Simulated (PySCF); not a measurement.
Al(H)2(F)(SH2) (AlFH4S), SMILES S.[AlH2][F] (of its parts, which are bonded in the computed structure), neutral, multiplicity 1.

Geometry optimised at B3LYP-D3(BJ)/def2-TZVP.

Calculation: PySCF with TDA-M06-2X/def2-SVPD.

Vertical excitations. The molecule is in vacuum. State labels are in the subgroup Cs.

| state | symmetry | energy (eV) | λ (nm) | f | main pairs |
|---|---|---|---|---|---|
| S1 | A" | 6.67 | 186 | 0.002 | HOMO−1→LUMO+1 39 %, HOMO→LUMO 26 %, HOMO→LUMO+2 19 % |
| S2 | A" | 6.79 | 183 | 0.002 | HOMO−1→LUMO+1 46 %, HOMO→LUMO 27 %, HOMO→LUMO+2 11 %, HOMO−2→LUMO+1 7 % |
| S3 | A" | 7.21 | 172 | 0.045 | HOMO→LUMO+2 49 %, HOMO→LUMO 36 % |
| S4 | A' | 7.26 | 171 | 0.003 | HOMO→LUMO+1 58 %, HOMO−1→LUMO 38 % |
| S5 | A' | 7.35 | 169 | 0.132 | HOMO−1→LUMO 51 %, HOMO→LUMO+1 41 % |
| S6 | A" | 7.58 | 164 | 0.004 | HOMO→LUMO+3 53 %, HOMO→LUMO+6 27 %, HOMO→LUMO+2 10 % |
| S7 | A' | 8.34 | 149 | 0.247 | HOMO−1→LUMO+2 68 %, HOMO→LUMO+4 10 % |
| S8 | A" | 8.34 | 149 | 0.256 | HOMO→LUMO+6 40 %, HOMO→LUMO+3 24 %, HOMO→LUMO+5 12 %, HOMO→LUMO 8 % |
| S9 | A' | 8.47 | 146 | 0.021 | HOMO→LUMO+4 68 %, HOMO−1→LUMO+3 19 % |
| S10 | A" | 8.69 | 143 | 0.000 | HOMO→LUMO+5 60 %, HOMO→LUMO+7 25 % |
| T1 | A" | 6.34 | 196 | 0 | HOMO→LUMO+2 33 %, HOMO−1→LUMO+1 22 %, HOMO→LUMO 22 %, HOMO→LUMO+7 8 % |
| T2 | A" | 6.41 | 193 | 0 | HOMO−1→LUMO+1 59 %, HOMO−2→LUMO+1 12 %, HOMO→LUMO+2 10 % |
| T3 | A' | 6.84 | 181 | 0 | HOMO−1→LUMO 76 % |
| T4 | A" | 7.09 | 175 | 0 | HOMO→LUMO 31 %, HOMO→LUMO+6 28 %, HOMO→LUMO+2 14 %, HOMO→LUMO+3 13 % |
Triplets are in the Tamm–Dancoff approximation.
